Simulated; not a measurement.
All-electron atom: Te4+ in [Ar] 3d10 4s2 4p4 4d10 5s2 5d2 (not the ground configuration).

Method: scalar-relativistic Kohn-Sham, LDA (Slater exchange, Perdew-Wang correlation), spin-polarised, spherical densities, finite nucleus; open shells are filled with parallel spins first (spin-orbit coupling, left out, can overturn this in heavy ions); Fermi nuclear charge, rms radius 4.7423 fm; computed with a radial shooting solver on a logarithmic mesh with Libxc functionals.

Energy parts (hartree):
total: -6775.04326
kinetic: 7096.76345
electron-nucleus: -16277.85381
Hartree: 2573.12387
exchange-correlation: -167.07677

Orbitals (lengths in bohr, moments of r in powers of bohr):
orbital  occ.  eigenvalue (hartree)      <r^4>
1s up       1             -1163.822  2.880e-06
1s down     1             -1163.795  2.880e-06
2s up       1             -180.8016  0.0004939
2s down     1             -180.7800  0.0004938
2p up       3             -162.7035  0.0003557
2p down     3             -162.6763  0.0003557
3s up       1             -38.09810    0.02149
3s down     1             -38.06826    0.02145
3p up       3             -32.20983    0.02257
3p down     3             -32.17739    0.02251
3d up       5             -23.27302    0.01988
3d down     5             -23.24050    0.01981
4s up       1              -8.53582     0.5990
4s down     1              -8.43825     0.6037
4p up       3              -6.66894     0.8051
4p down     1              -6.57536     0.8145
4d up       5              -3.91089      1.524
4d down     5              -3.82746      1.553
5s up       1              -2.34006      16.45
5s down     1              -2.28252      16.23
5d up       2              -1.18186      71.55
5d down     0              -1.11485      76.28

The highest occupied level is 5d up at -32.160 eV. The electron density at the nucleus is 2.341e+05 e/bohr^3 (large components only). The spin density at the nucleus is -2.825 e/bohr^3 (1s -2.370, 2s 0.172, 3s -0.113, 4s 1.349, 5s -1.863).

The calculation behind this took 0.26 s (wall time) on one thread (processor not recorded).
